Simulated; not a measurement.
Species: Cf3+. Configuration: [Hg] 5f9.25 6p5.75 (fractional occupations, a model configuration). Method: Dirac Kohn-Sham, PW91, spin-unpolarised, spherical densities, finite nucleus; open shells fill j = l - 1/2 first; Fermi nuclear charge, rms radius 5.84 fm (estimated from 0.836 A^(1/3) + 0.57 fm); computed with a radial shooting solver on a logarithmic mesh with Libxc functionals.

Spin-orbit splittings of the eigenvalues, e(l+1/2) - e(l-1/2), with zeta = 2 splitting/(2l+1) and mean radii in bohr:

| shell | occ. | splitting (eV) | zeta (eV) | <r> j=l-1/2 | <r> j=l+1/2 |
|---|---|---|---|---|---|
| 2p | 6 | 5267 | 3511 | 0.04100 | 0.05208 |
| 3p | 6 | 1234 | 822.4 | 0.1249 | 0.1448 |
| 3d | 10 | 240.7 | 96.27 | 0.1244 | 0.1301 |
| 4p | 6 | 331.8 | 221.2 | 0.2858 | 0.3240 |
| 4d | 10 | 59.55 | 23.82 | 0.3182 | 0.3293 |
| 4f | 14 | 16.32 | 4.663 | 0.3131 | 0.3185 |
| 5p | 6 | 84.35 | 56.23 | 0.6088 | 0.6894 |
| 5d | 10 | 12.55 | 5.021 | 0.7574 | 0.7851 |
| 5f | 9.25 | 1.715 | 0.4899 | 1.120 | 1.153 |
| 6p | 5.75 | 13.74 | 9.163 | 1.432 | 1.671 |
| 6d | 0 | 1.043 | 0.4170 | 2.320 | 2.418 |
| 7p | 0 | 2.366 | 1.577 | 3.441 | 3.822 |

Timing: the calculation behind this needed 0.26 s (wall time) on one thread (processor not recorded).
